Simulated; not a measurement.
Values are calculated unless marked as measured or tabulated.
Pt I, configuration [Xe] 4f14 5d9 6s0.75 6p0.25 (fractional occupations, a model configuration).

Level of theory: scalar-relativistic Kohn-Sham, LDA (Slater exchange, Perdew-Wang correlation), spin-polarised, spherical densities, point nucleus; open shells are filled with parallel spins first (spin-orbit coupling, left out, can overturn this in heavy ions) (a radial shooting solver on a logarithmic mesh with Libxc functionals).

Energy parts (hartree):
part                       energy
total                 -18403.2050
kinetic                20524.7002
electron-nucleus      -45744.4492
Hartree                 7160.4615
exchange-correlation    -343.9176

Orbitals (lengths in bohr, moments of r in powers of bohr; r(max) is where P^2 peaks):
\begin{tabular}{lrrr}
orbital & occ. & eigenvalue (hartree) & r(max) \\ \hline
1s up & 1 & -2880.269 & 0.01062 \\
1s down & 1 & -2880.269 & 0.01062 \\
2s up & 1 & -506.0479 & 0.06125 \\
2s down & 1 & -506.0455 & 0.06125 \\
2p up & 3 & -438.6959 & 0.05060 \\
2p down & 3 & -438.6938 & 0.05060 \\
3s up & 1 & -118.8672 & 0.1727 \\
3s down & 1 & -118.8659 & 0.1727 \\
3p up & 3 & -99.25857 & 0.1718 \\
3p down & 3 & -99.25715 & 0.1718 \\
3d up & 5 & -77.97068 & 0.1398 \\
3d down & 5 & -77.96879 & 0.1398 \\
4s up & 1 & -25.53313 & 0.3899 \\
4s down & 1 & -25.53046 & 0.3899 \\
4p up & 3 & -19.10118 & 0.4101 \\
4p down & 3 & -19.09844 & 0.4102 \\
4d up & 5 & -11.29241 & 0.4182 \\
4d down & 5 & -11.28918 & 0.4182 \\
4f up & 7 & -2.61011 & 0.3843 \\
4f down & 7 & -2.60561 & 0.3843 \\
5s up & 1 & -3.78099 & 0.8681 \\
5s down & 1 & -3.76490 & 0.8676 \\
5p up & 3 & -2.09568 & 0.9770 \\
5p down & 3 & -2.07575 & 0.9761 \\
5d up & 5 & -0.26421 & 1.265 \\
5d down & 4 & -0.23676 & 1.261 \\
6s up & 0.75 & -0.24579 & 2.363 \\
6s down & 0 & -0.21613 & 2.368 \\
6p up & 0.25 & -0.05475 & 3.466 \\
6p down & 0 & -0.03602 & 3.654 \\
7s up & 0 & -0.00855 & 8.865 \\
7s down & 0 & -0.00594 & 9.633 \\
\end{tabular}

The highest occupied level is 6p up at -1.490 eV. The configuration is held as typed, so some empty levels lie below it. The density falls to 0.001 e/bohr^3 at r = 4.39 bohr. Spin moment in Bohr magnetons: 2. Summed over all electrons, <r^2> = 64.57 bohr^2, which gives a Langevin (diamagnetic) susceptibility term of -51.1 x 10^-6 cm^3/mol.

The run behind this took 0.42 s on one thread (processor not recorded).
